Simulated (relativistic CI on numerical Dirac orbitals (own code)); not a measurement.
# Inner-shell lines of Kr XV

Computed by Dirac-Coulomb-Breit CI, KLI orbitals optimised for each configuration, a model potential for QED, valence Slater integrals scaled by 0.85 (own radial code, finite nucleus).

Configuration list (outside the closed core 2s2 2p6 3s2 3p6): 1s2 3d4, 1s 3d4 4p. Levels of other configurations are missing.

The table holds the strongest lines. The upper levels have an inner-shell vacancy. Auger decay, open to those above the ionisation limit, is not computed, and radiative decays to configurations outside the model are missing too. Absolute energies can be off by a few tenths of a per cent, so close lines can change order. LS names give the leading component, which can be well under half, for lower levels too. Brackets number the levels in order of energy.

| E (eV) | Upper | Lower | A (s⁻¹) | gA (s⁻¹) |
| --- | --- | --- | --- | --- |
| 14502.5 | 1s 3d4 4p 5F°_5 [66] | 1s2 3d4 5D_4 [5] | 3.14e+13 | 3.46e+14 |
| 14503.6 | 1s 3d4 4p 3I°_7 [164] | 1s2 3d4 3H_6 [10] | 3.40e+13 | 5.10e+14 |
| 14503.7 | 1s 3d4 4p 5F°_5 [75] | 1s2 3d4 5D_4 [5] | 2.33e+13 | 2.57e+14 |
| 14503.7 | 1s 3d4 4p 5F°_4 [73] | 1s2 3d4 5D_3 [4] | 3.48e+13 | 3.14e+14 |
| 14503.8 | 1s 3d4 4p 3I°_6 [156] | 1s2 3d4 3H_5 [8] | 2.80e+13 | 3.63e+14 |
| 14503.8 | 1s 3d4 4p 1I°_6 [247] | 1s2 3d4 1I_6 [18] | 3.45e+13 | 4.48e+14 |
| 14503.9 | 1s 3d4 4p 3G°_5 [217] | 1s2 3d4 3G_4 [15] | 2.88e+13 | 3.17e+14 |
| 14503.9 | 1s 3d4 4p 3I°_5 [144] | 1s2 3d4 3H_4 [7] | 3.37e+13 | 3.71e+14 |
| 14504.0 | 1s 3d4 4p 3I°_7 [175] | 1s2 3d4 3H_6 [10] | 1.89e+13 | 2.83e+14 |
| 14504.1 | 1s 3d4 4p 3H°_6 [231] | 1s2 3d4 3G_5 [17] | 2.99e+13 | 3.89e+14 |
| 14504.3 | 1s 3d4 4p 1K°_7 [256] | 1s2 3d4 1I_6 [18] | 5.13e+13 | 7.69e+14 |
| 14504.4 | 1s 3d4 4p 3G°_5 [342] | 1s2 3d4 3F_4 [27] | 3.00e+13 | 3.30e+14 |
| 14504.5 | 1s 3d4 4p 1H°_5 [280] | 1s2 3d4 1G_4 [22] | 3.93e+13 | 4.32e+14 |
| 14504.5 | 1s 3d4 4p 1G°_4 [316] | 1s2 3d4 1F_3 [25] | 4.08e+13 | 3.67e+14 |
| 14504.8 | 1s 3d4 4p 3F°_4 [282] | 1s2 3d4 1G_4 [22] | 3.48e+13 | 3.13e+14 |
| 14504.9 | 1s 3d4 4p 3H°_5 [269] | 1s2 3d4 1I_6 [18] | 2.33e+13 | 2.57e+14 |
| 14504.9 | 1s 3d4 4p 1G°_4 [373] | 1s2 3d4 1G_4 [32] | 4.16e+13 | 3.75e+14 |
| 14504.9 | 1s 3d4 4p 3G°_5 [346] | 1s2 3d4 3F_4 [27] | 2.65e+13 | 2.91e+14 |
| 14505.0 | 1s 3d4 4p 1H°_5 [374] | 1s2 3d4 1G_4 [32] | 5.24e+13 | 5.76e+14 |
| 14506.2 | 1s 3d4 4p 1D°_2 [390] | 1s2 3d4 1D_2 [33] | 5.61e+13 | 2.80e+14 |

Cost: the run behind this took 1 s on one thread (processor not recorded).
